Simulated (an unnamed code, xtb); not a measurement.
One start relaxed at several levels (xtb for GFN2-xTB, else the unnamed code in def2-TZVPD; the unnamed code runs restricted): [pentafluorosilicate]− (intended: SMILES F[Si-](F)(F)(F)F), all coordinates scaled by 0.88.

```xyz
6

F      0.8211    -1.2029    -0.0596
Si     0.0378     0.0152    -0.0066
F      0.1066     0.0520    -1.4530
F      0.5092     0.1863     1.3551
F     -1.2691    -0.4918     0.2025
F     -0.2056     1.4412    -0.0383
```
Charge -1, spin multiplicity 1.

The start has about C4v symmetry, which a relaxation tends to keep; saddle points are then followed down their imaginary modes, and whether a run stops on one can hang on numerical noise. Bonds are judged by distance (1.2 times the sum of covalent radii, 1.32 for bridging hydrogen, 1.5 where pieces are held stiffly; atoms across a flat four-ring of two O, N, S or halogen bridges, and doubly bridged s-block atoms, are not joined).

| level | first stationary point | lowering from it (kcal/mol) | final structure | point group | F–Si bonds (Å) | lowest mode (cm⁻¹) | rough cost (core-s, shared machine) |
|---|---|---|---|---|---|---|---|
| GFN2-xTB | first-order saddle, 57i cm⁻¹ | 1.0 | same bonds | D3h | 1.628 to 1.654 | 85 | - |
| PBE | minimum | 0.0 | same bonds | D3h | 1.649 to 1.691 | 133 | 200 |
| B3LYP (VWN5) | minimum | 0.0 | same bonds | D3h | … | … | 500 |

Task: Estimate the withheld B3LYP (VWN5) entries.

Result: 
- B3LYP (VWN5), F–Si bonds (Å): 1.635 to 1.678
- B3LYP (VWN5), lowest mode (cm⁻¹): 140
